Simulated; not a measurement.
The thallium ion Tl4+, 77 electrons, occupied as [Xe] 4f14 5d8.75 6d0.25 (fractional occupations, a model configuration). Calculated with a radial shooting solver on a logarithmic mesh with Libxc functionals: scalar-relativistic Kohn-Sham, PBEsol, spin-unpolarised, spherical densities, point nucleus.

Normalised radial functions P(r) = r R(r), r in bohr:

```
   r/bohr * 4p, o 6s, + 6d (the largest magnitude, 1.76, reaches the edge; | marks zero, & curves that meet)
0.0007197                             &
0.0009833                             &o
 0.001343                             &o
 0.001835                             &o
 0.002487                             &o
 0.003398                             +&
 0.004642                             +&
 0.006291                             +o*
 0.008595                             +o *
  0.01174                             +o   *
  0.01604                             &      *
  0.02174                             &        *
   0.0297                            o+          *
  0.04057                           o |+         *
  0.05543                           o |+     *
  0.07512                           * o +
   0.1026                 *           | &
   0.1402             *               |+ o
   0.1915                       *     &
   0.2596                         o + |            *
   0.3546                         o+  |                          *
   0.4845                            +| o                     *
   0.6566                             |  +   o    *
   0.8971                             |  *o+
    1.226                       o     *   +
    1.674                 o          +*
    2.269                  o   +      *
      3.1                   +   o     *
    4.235                      +    o *
    5.786                          +  &
    7.841                            +&
    10.71                             &
```

4p: eigenvalue -659.21 eV, 2 radial nodes at r = 0.0713, 0.212 bohr, <r> = 0.418 bohr, 90 % of the charge inside 0.605 bohr. 6s (empty): eigenvalue -48.017 eV, 5 radial nodes at r = 0.0190, 0.0766, 0.197, 0.445, 1.03 bohr, <r> = 2.05 bohr, 90 % of the charge inside 2.91 bohr. 6d: eigenvalue -22.361 eV, 3 radial nodes at r = 0.185, 0.523, 1.56 bohr, <r> = 3.40 bohr, 90 % of the charge inside 4.85 bohr.

Time and hardware: the calculation behind this took 0.27 s of wall time on one thread (processor not recorded).
